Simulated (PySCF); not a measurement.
## Correlation energy of Cd (cadmium, neutral)

[Kr] 4d10 5s1 5p1, high-spin 3P determinant (an excited configuration). Computed with PySCF 2.14 in x2c-TZVPPall, with the spin-free X2C one-electron Hamiltonian (Gaussian nucleus). Frozen: [Ar] 3d10; 20 electrons correlated.

```
  level  correlation energy (mhartree)
   CCSD                        -637.43
    (T)                         -15.17
CCSD(T)                        -652.60
```

Diagnostics: T1 = 0.010, D1 = 0.0532, largest double amplitude 0.032.

Cost of the coupled-cluster step: 51 s of wall time on 1 thread of Neoverse-V1 (shared host), for 20 correlated electrons.

The basis was made for the ground configuration and has no added diffuse functions, which can raise the energy of the promoted electron.

This basis was not built for core-valence correlation, so the inner-shell part is incomplete.
